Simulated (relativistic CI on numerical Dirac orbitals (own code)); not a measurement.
Calculated at this level of theory: Dirac-Coulomb-Breit CI, orbitals from a KLI potential per configuration, model QED (radiative potential, 1s self-energy scaled to tabulated hydrogen-like ionisation energies), valence Slater integrals scaled by 0.85, P86 correlation energy added to each configuration (own radial code, finite nucleus).

CI space (outside the closed core [Xe] 4f14 5d10): 6s2.6p5, 6s2.6p4.6d, 6s.6p6, 6s2.6p4.5f, 6s2.6p4.6f, 6s2.6p4.7s, 6s.6p5.6d, 6s2.6p3.5f.6d, 6s2.6p4.7p, 6s.6p5.6f, 6s.6p5.5f, 6s2.6p4.7d, 6s2.6p4.8s, 6s.6p4.5f2, 6s2.6p4.8p, 6s2.6p3.5f.7s, 6s2.6p4.5g, 6s2.6p3.5f.5g, 6s2.6p4.7f, 6s2.6p4.8d, 6p6.5f, 6s2.6p4.9s, 6p6.7s, 6s2.6p3.6d.6f, 6s.6p5.7s, 6s2.6p4.9p, 6s.6p4.6d.7s, 6s2.6p3.6d2, 6s2.6p2.6d3, 6s2.6p2.5f.6d2, 6s2.6p2.6d2.6f, 6s2.6p2.6d2.7s, 6s.6p3.6d3, 6p5.5f2, 6p4.5f2.6d, 6p4.5f3, 6p4.5f2.6f, 6p4.5f2.7s. Double excitations out of closed p, d and f shells are left out; levels of such configurations are missing from the list, as are those of other unlisted configurations, and high levels can miss mixing partners. These lack a partner that the ground configuration has and come out too high: 6s2.6p4.7p, 6s.6p5.6f, 6s.6p5.5f, 6s2.6p4.7d, 6s2.6p4.8s.

At this charge configurations can still be misplaced by up to about 7 % of their energy. Levels and lines within the n = 5 or 6 shells can be off by up to 10 % or somewhat more, and those that change n by about 2 %, since core polarisation is missing. Levels that differ in their count of f electrons can be misplaced by several ten thousand cm⁻¹, since the correlation energy of f electrons is missing or only estimated; rates across such gaps can be off by orders of magnitude.

Outline of the computed level scheme of Th VI. Lowest level of each configuration: 6s2.6p5 2P°_3/2 at 0.0000 eV; 6s2.6p4.5f 4F°_5/2 at 16.6049 eV; 6s2.6p4.6d 4D_3/2 at 21.9124 eV; 6s2.6p4.7s 4P_5/2 at 27.8242 eV; 6s.6p6 2S_1/2 at 28.0940 eV.

Some strong electric-dipole decays among the lowest 45 levels: 6s2.6p4.6d 2D_5/2 → 6s2.6p5 2P°_3/2 (2.2e+10 s⁻¹); 6s2.6p4.7s 2P_3/2 → 6s2.6p5 2P°_3/2 (2.2e+10 s⁻¹); 6s2.6p4.6d 2D_3/2 → 6s2.6p5 2P°_3/2 (1.1e+10 s⁻¹); 6s.6p6 2S_1/2 → 6s2.6p5 2P°_3/2 (6.9e+09 s⁻¹); 6s2.6p4.7s 4P_5/2 → 6s2.6p5 2P°_3/2 (4.0e+09 s⁻¹); 6s2.6p4.6d 2P_1/2 → 6s2.6p5 2P°_3/2 (2.0e+09 s⁻¹); 6s2.6p4.6d 2D_3/2 → 6s2.6p5 2P°_3/2 (6.2e+08 s⁻¹); 6s2.6p4.6d 2D_5/2 → 6s2.6p5 2P°_3/2 (5.5e+08 s⁻¹).

LS names give the leading component of a level, which can be under half, so a name can repeat, a term be missing and a line seem to break the LS rules.

Time and hardware: the run behind this needed 11 s on one thread of Intel Xeon 6975P-C (Granite Rapids). The host was shared with other jobs.
